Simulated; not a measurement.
The numbers below are computed, except where a source is named.
All-electron atom: the zirconium ion Zr4+ in [Kr].

Level of theory: Dirac Kohn-Sham, Wu-Cohen GGA, spin-unpolarised, spherical densities, point nucleus (a radial shooting solver on a logarithmic mesh with Libxc functionals).

Energy parts (eV):
| part | energy |
|---|---|
| total | -97839.534 |
| kinetic | 101114.777 |
| electron-nucleus | -234609.088 |
| Hartree | 38710.814 |
| exchange-correlation | -3056.037 |

Orbitals (lengths in bohr, moments of r in powers of bohr):
orbital  occ.  eigenvalue (eV)      <r^4>     <r^2>  small-component weight
1s1/2       2        -17857.07  8.877e-06  0.001853                2.12e-02
2s1/2       2        -2511.095   0.001673   0.03112                4.31e-03
2p1/2       2        -2302.894   0.001121   0.02360                4.31e-03
2p3/2       4        -2217.028   0.001242   0.02499                4.18e-03
3s1/2       2        -447.0852    0.09060    0.2411                1.12e-03
3p1/2       2        -369.5589    0.09605    0.2414                1.07e-03
3p3/2       4        -355.8703     0.1048    0.2524                1.03e-03
3d3/2       4        -219.0246     0.1189    0.2451                9.18e-04
3d5/2       6        -216.5216     0.1224    0.2488                9.08e-04
4s1/2       2         -95.5695      3.796     1.596                2.46e-04
4p1/2       2         -74.1189      5.622     1.913                2.08e-04
4p3/2       4         -72.1820      6.070     1.990                2.02e-04

The highest occupied level is 4p3/2 at -72.182 eV. Summed over all electrons, <r^2> = 19.64 bohr^2, which gives a Langevin (diamagnetic) susceptibility term of -15.6 x 10^-6 cm^3/mol. For comparison, the ionisation energy in NIST's Atomic Spectra Database is 80.35 eV (semi-empirical). In exact Kohn-Sham theory the highest level is minus the ionisation energy, but local and semilocal functionals leave it too shallow, through self-interaction and a potential that decays too fast; potentials with the right tail come closer.

Cost: the run behind this took 0.11 s of wall time on one thread (processor not recorded).
